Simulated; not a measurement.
Isolated molecules relaxed with PBE0-D4/def2-TZVP; ΔE leaves out vibrations. CCSD(T)/CBS is the MP2 limit (def2-TZVPP, def2-QZVPP) plus CCSD(T) − MP2 in def2-TZVPP, frozen cores. This one scheme is used for every species. DFT in def2-TZVPP. Each species was taken in one conformer, which may not be the lowest.

Consider the ligand exchange at the Si–C bond: `C[Si](C)(C)C[Si](C)(F)F` + NH₃ → `C[Si](C)(C)N` + `C[Si](C)(F)F`.

| level | ΔE (kJ/mol) | difference from CCSD(T)/CBS |
| --- | --- | --- |
| revPBE-D4 | -33.0 | 7.2 |
| r2SCAN-D4 | -41.3 | -1.1 |
| r2SCANh-D4 | -41.5 | -1.3 |
| CAM-B3LYP-D4 | -45.1 | -4.9 |
| revPBE | -46.8 | -6.6 |
| PBE0 | -45.0 | -4.8 |
| LC-ωPBE | -47.1 | -6.9 |
| CCSD/def2-SVP | -36.1 | 4.1 |
| HF/def2-TZVPP | -62.3 | -22.1 |
| SCS-MP2/def2-QZVPP | -44.8 | -4.6 |
| CCSD(T)/CBS | -40.2 | 0 |

Largest T1 diagnostic among the species: 0.011.

The D4 term adds +14.0 kJ/mol with B3LYP and +8.7 kJ/mol with PBE0; it sums over pairs of atoms, weighted by their polarisabilities, and B3LYP, whose exchange is more repulsive, gets the larger term. In def2-TZVPP, CCSD(T) changes the Hartree–Fock value by +22.6 kJ/mol (the triples alone add +3.5 kJ/mol) and MP2 changes it by +22.5 kJ/mol.

B3LYP here is the variant with VWN-RPA as its local correlation; programs differ in this.

CCSD(T)/CBS has its own doubt, a few kJ/mol and more with outer-core shells, so smaller differences from it don't rank the levels.

Wall-clock times of runs on species here (4 to 23 atoms): revPBE-D4/def2-TZVPP single point (4 runs), 0.56 to 2.9 s each on 2 to 8 threads, plus one NVIDIA H100 GPU for one of the runs; PBE0-D4/def2-TZVP vibrational analysis (3 runs), 7.5 s to 2.5 min each on 2 to 8 threads. They ran on AMD EPYC 7R13 or Arm Neoverse V2 (where recorded). Some hosts and some GPUs were shared, so the times are rough. The program was a development build.
